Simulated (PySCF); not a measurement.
## [LrH2]+: from structure and modes to constants

Level of theory: PBE0 in PySCF with Lr Stuttgart RSC 1997 with ECP60, H def2-TZVP; scalar-relativistic core potentials, no spin–orbit coupling; density-fitted integrals.

The singlet minimum has C2v symmetry. Masses (u): Lr 262.10969, H 1.00782.

```xyz
3
charge 1 multiplicity 1, angstrom
Lr    0.0000    0.0000   -0.0090
H     1.4382    0.0000    1.1759
H    -1.4382    0.0000    1.1759
```

Harmonic wavenumbers (cm⁻¹): 681.7 (a1, ×1), 1719.2 (b2, ×1), 1721.9 (a1, ×1).

What is the harmonic zero-point energy?

Half the sum of all 3 wavenumbers, 4123/2 = 2061 cm⁻¹, which is 24.7 kJ/mol (1 cm⁻¹ = 0.0119627 kJ/mol).

Find the vibrational entropy and heat capacity at 298.15 K.

With u = 1.43878 ω/T, each mode gives S = R[u/(eᵘ−1) − ln(1−e⁻ᵘ)] and C = R u² eᵘ/(eᵘ−1)².
```csv
ω (cm⁻¹),u,S (J/(mol K)),C (J/(mol K))
681.7,3.290,1.37,3.62
1719.2,8.296,0.02,0.14
1721.9,8.310,0.02,0.14
```
The sums over all modes are S = 1.4 and C = 3.9 J/(mol K); the softest mode gives 97 % of the entropy.

Only a few start shapes were tried, so a lower isomer may exist. No spin–orbit coupling is included, which matters more the heavier the element.

Time and hardware: the PySCF run behind this (3 atoms in its input) took 20 s on 4 threads (processor not recorded).
